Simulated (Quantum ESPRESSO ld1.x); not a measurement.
Cf3+, 95 electrons, occupied as [Rn] 5f9 (the NIST ground configuration).

Calculated with ld1.x of Quantum ESPRESSO 7.5: scalar-relativistic Kohn-Sham, revPBE, spin-unpolarised, spherical densities, point nucleus.

Energy parts (hartree):
part                      energy
total                 -32944.762
kinetic                40019.653
electron-nucleus      -84475.230
Hartree                12040.821
exchange-correlation    -530.006

Orbitals (lengths in bohr, moments of r in powers of bohr):
orbital  occ.  eigenvalue (hartree)      <r^2>
1s          2              -4993.09  0.0002169
2s          2              -957.756   0.003215
2p          6              -775.245   0.002992
3s          2              -247.421    0.02063
3p          6              -197.561    0.02279
3d         10              -158.833    0.01909
4s          2              -66.1079    0.09393
4p          6              -49.8856     0.1119
4d         10              -35.1386     0.1211
4f         14              -20.0363     0.1158
5s          2              -15.8940     0.3872
5p          6              -10.7362     0.4987
5d         10              -5.74098     0.6759
5f          9              -1.20517      1.526
6s          2              -3.11392      1.845
6p          6              -1.88738      2.857

The highest occupied level is 5f at -32.794 eV. For comparison, the ionisation energy in NIST's Atomic Spectra Database is 37.7 eV (semi-empirical). In exact Kohn-Sham theory the highest level is minus the ionisation energy, but local and semilocal functionals leave it too shallow, through self-interaction and a potential that decays too fast; potentials with the right tail come closer. The density falls to 0.001 e/bohr^3 at r = 3.37 bohr. Summed over all electrons, <r^2> = 49.17 bohr^2, which gives a Langevin (diamagnetic) susceptibility term of -38.9 x 10^-6 cm^3/mol.

Beside tabulated values, note that spin-unpolarised runs miss the spin-polarisation part of the exchange energy of open shells, and scalar-relativistic runs lack spin-orbit coupling.

The calculation behind this took 0.92 s of wall time on one thread of Intel Xeon at 2.6 GHz. The host was shared, so the time is rough.
